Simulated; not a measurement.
Species: Cr2+. Configuration: [Ar] 3d4 (the NIST ground configuration). Method: Dirac Kohn-Sham, BLYP, spin-unpolarised, spherical densities, finite nucleus; open shells are shared between the two j in proportion to 2j + 1; Fermi nuclear charge, rms radius 3.6452 fm; computed with a radial shooting solver on a logarithmic mesh with Libxc functionals.

Unscreened Slater integrals over Kohn-Sham orbitals (hartree). Large and small components are both included. Empty in this configuration: 4s1/2.

F0(3d5/2,3d5/2): 0.75250
F2(3d5/2,3d5/2): 0.34304
F4(3d5/2,3d5/2): 0.21242
F0(3d5/2,3d3/2): 0.75381
F2(3d5/2,3d3/2): 0.34363
G2(3d5/2,3d3/2): 0.34344
G4(3d5/2,3d3/2): 0.21267
F0(3d5/2,3p3/2): 0.83456
F2(3d5/2,3p3/2): 0.38943
G1(3d5/2,3p3/2): 0.48454
G3(3d5/2,3p3/2): 0.29126
F0(3d5/2,3p1/2): 0.83785
G3(3d5/2,3p1/2): 0.29197
F0(3d5/2,4s1/2): 0.41296
G2(3d5/2,4s1/2): 0.061998
F0(3d3/2,3d3/2): 0.75513
F2(3d3/2,3d3/2): 0.34423
F0(3d3/2,3p3/2): 0.83621
F2(3d3/2,3p3/2): 0.39030
G1(3d3/2,3p3/2): 0.48551
G3(3d3/2,3p3/2): 0.29188
F0(3d3/2,3p1/2): 0.83951
G1(3d3/2,3p1/2): 0.48730
F0(3d3/2,4s1/2): 0.41317
G2(3d3/2,4s1/2): 0.061599
F0(3p3/2,3p3/2): 0.94305
F2(3p3/2,3p3/2): 0.47145
F0(3p3/2,3p1/2): 0.94735
G2(3p3/2,3p1/2): 0.47330
F0(3p3/2,4s1/2): 0.42604
G1(3p3/2,4s1/2): 0.030011
F0(3p1/2,3p1/2): 0.95172
F0(3p1/2,4s1/2): 0.42644
G1(3p1/2,4s1/2): 0.029706
F0(4s1/2,4s1/2): 0.33463

The run behind this took 0.15 s on one thread of Intel Xeon Platinum 8259CL. The host was shared, so the time is rough.
